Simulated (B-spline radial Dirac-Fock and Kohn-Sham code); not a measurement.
## Compton profile of Mt⁴⁺

System: meitnerium as Mt⁴⁺ in the configuration 1s2 2s2 2p6 3s2 3p6 3d10 4s2 4p6 4d10 4f14 5s2 5p6 5d10 5f14 6s2 6p6 6d5 (predicted ground configuration).

These are calculated numbers from a radial atomic solver; the model is the impulse approximation on Dirac-Fock densities. pz is in atomic units of momentum; subshell profiles are per electron, for a selection of subshells; open shells are spread over both j values by their weights.

```
 pz   J total   J 4p3/2   J 4f7/2   J 6d3/2   J 6d5/2
  0     9.392    0.0619    0.0355     0.279     0.293
0.2     9.368    0.0619    0.0355     0.279     0.293
0.3     9.336    0.0619    0.0355     0.279     0.293
0.4     9.288    0.0619    0.0355     0.278     0.293
0.5     9.221    0.0619    0.0355     0.278     0.292
0.6     9.129    0.0619    0.0355     0.276     0.289
0.8     8.861    0.0619    0.0355     0.267     0.278
  1     8.473    0.0618    0.0355     0.248     0.254
1.2     7.988    0.0618    0.0355     0.218     0.219
1.4     7.456    0.0617    0.0355     0.181     0.177
1.6     6.934    0.0616    0.0355     0.143     0.135
1.8     6.460    0.0614    0.0355     0.107    0.0977
  2     6.054    0.0612    0.0355    0.0771    0.0676
2.5     5.315    0.0603    0.0355    0.0297    0.0240
  3     4.795    0.0588    0.0355    0.0119   0.00996
  4     3.845    0.0538    0.0355   0.00717   0.00720
  5     2.972    0.0464    0.0352   0.00623   0.00573
  7     1.945    0.0281    0.0335   0.00185   0.00146
 10     1.309   0.00947    0.0268  0.000624  0.000613
 15    0.7044   0.00498    0.0128  0.000290  0.000235
 20    0.4122   0.00360   0.00478  6.67e-05  5.85e-05
 30    0.1723  0.000567  0.000579  4.63e-05  4.30e-05
 40   0.08599  0.000354  7.95e-05  2.19e-05  1.78e-05
 60   0.02936  0.000198  2.72e-06  2.96e-06  1.99e-06
100  0.007612  2.27e-05    < 1e-6    < 1e-6    < 1e-6
```

J(0) = 9.392. The 6p3/2 subshell gives the largest part, 13 %.

Mean momentum ⟨p⟩ by subshell (a.u.): 1s1/2 163, 2s1/2 57.5, 2p1/2 73.4, 2p3/2 50.6, 3s1/2 27.1, 3p1/2 32.2, 3p3/2 25.5, 3d3/2 30.5, 3d5/2 28.9, 4s1/2 14.6, 4p1/2 16.5, 4p3/2 13.8, 4d3/2 15.6, 4d5/2 14.9, 4f5/2 16.7, 4f7/2 16.4, 5s1/2 7.78, 5p1/2 8.44, 5p3/2 7.14, 5d3/2 7.49, 5d5/2 7.16, 5f5/2 6.72, 5f7/2 6.55, 6s1/2 3.56, 6p1/2 3.69, 6p3/2 2.95, 6d3/2 2.60, 6d5/2 2.45.
